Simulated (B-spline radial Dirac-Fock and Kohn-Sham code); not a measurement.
Binding energies of Lr⁺

System: lawrencium as Lr⁺, 1s2 2s2 2p6 3s2 3p6 3d10 4s2 4p6 4d10 4f14 5s2 5p6 5d10 5f14 6s2 6p6 7s1 7p1 (not the ground configuration); nuclear rms radius 5.9465 fm (A = 266).

The run's input, task.json:

```json
{"items": [{
  "Z": 103,
  "q": 1,
  "cfg": [[1, 0, 2], [2, 0, 2], [2, 1, 6], [3, 0, 2], [3, 1, 6], [3, 2, 10], [4, 0, 2], [4, 1, 6], [4, 2, 10], [4, 3, 14], [5, 0, 2], [5, 1, 6], [5, 2, 10], [5, 3, 14], [6, 0, 2], [6, 1, 6], [7, 0, 1], [7, 1, 1]],
  "A": 266,
  "rrms": 5.9465,
  "do": ["binding"]
}]}
```

Launch: `python xray_run.py task.json out`

Model: multi-electron Dirac-Fock with separately optimised hole states, Breit and Lamb-shift corrections added in first order. Program: a B-spline atomic structure program. Correlation energy is missing from these numbers. Energies are counted from the vacuum level. Subshells whose hole state is unreliable or did not converge are left out.

All terms are in eV, carry their sign (relaxation lowers the binding energy) and add up to the binding energy; ⟨r⟩ is the mean radius of the orbital in the initial state.

```
subshell  −ε (Koopmans)  relaxation    Gaunt  retardation  self-energy  vacuum polarisation  binding energy  ⟨r⟩ (bohr)
      1s       154196.4     -119.61  -796.22        77.61      -550.58               164.81        152972.4       0.011
      2s        30344.1      -72.54  -103.60         8.49       -98.00                28.97         30107.4       0.047
   2p1/2        29365.4      -79.38  -172.51        14.48       -15.05                 5.22         29118.1       0.037
   2p3/2        22529.2      -70.49  -101.48        25.89        -9.12                -0.79         22373.2       0.049
      3s         8029.0      -43.16   -21.74         1.91       -23.00                 6.92          7950.0       0.123
   3p1/2         7577.9      -45.12   -35.50         2.34        -4.18                 1.39          7496.9       0.115
   3p3/2         5943.5      -40.19   -20.31         5.47        -2.57                -0.25          5885.6       0.136
   3d3/2         5251.1      -44.41   -15.62         1.62         1.27                -0.28          5193.7       0.117
   3d5/2         4946.7      -42.91   -11.08         1.76         0.54                -0.26          4894.8       0.123
      4s         2232.3      -22.55    -5.39         0.48        -6.39                 1.94          2200.4       0.265
   4p1/2         2019.9      -22.88    -8.86         0.54        -1.05                 0.38          1988.0       0.262
   4p3/2         1565.5      -20.24    -4.54         1.38        -0.63                -0.09          1541.3       0.301
   4d3/2         1233.5      -20.80    -2.84         0.24         0.39                -0.09          1210.4       0.294
   4d5/2         1153.9      -20.08    -1.71         0.29         0.20                -0.08          1132.5       0.305
   4f5/2          716.8      -21.39    -0.23        -0.11         0.38                -0.07           695.4       0.287
   4f7/2          694.6      -20.99     0.29        -0.10         0.29                -0.07           674.0       0.292
      5s          548.2      -10.70    -1.32         0.11        -1.73                 0.53           535.1       0.540
   5p1/2          457.0      -10.34    -2.12         0.11        -0.24                 0.09           444.6       0.555
   5p3/2          337.7       -8.62    -0.95         0.33        -0.13                -0.03           328.3       0.635
   5d3/2          202.9       -7.70    -0.41         0.03         0.12                -0.03           194.9       0.691
   5d5/2          184.9       -7.20    -0.16         0.04         0.07                -0.03           177.6       0.719
   5f5/2          32.23       -4.86     0.13        -0.04         0.08                -0.02           27.53       0.958
   5f7/2          29.33       -4.57     0.20        -0.03         0.06                -0.01           24.97       0.990
   6p1/2          63.00       -2.47    -0.33         0.01        -0.03                 0.01           60.19       1.303
   6p3/2          42.32       -1.68    -0.10         0.04         0.00                -0.01           40.56       1.573
      7s          15.05       -0.23    -0.02         0.00        -0.04                 0.01           14.78       3.249
      7p           8.91       -0.06    -0.01         0.00         0.00                 0.00            8.84       4.713
```

For the deepest level, K (1s), the Breit terms make up -0.470 % of the binding energy, QED -0.252 % and orbital relaxation -0.078 %.

Spin-orbit splittings: 2p 6744.9 eV, 3p 1611.2 eV, 3d 298.9 eV, 4p 446.7 eV, 4d 77.89 eV, 4f 21.41 eV, 5p 116.3 eV, 5d 17.33 eV.

Values without a named source are computed, but for edge energies of neutral atoms, which are taken from tables.
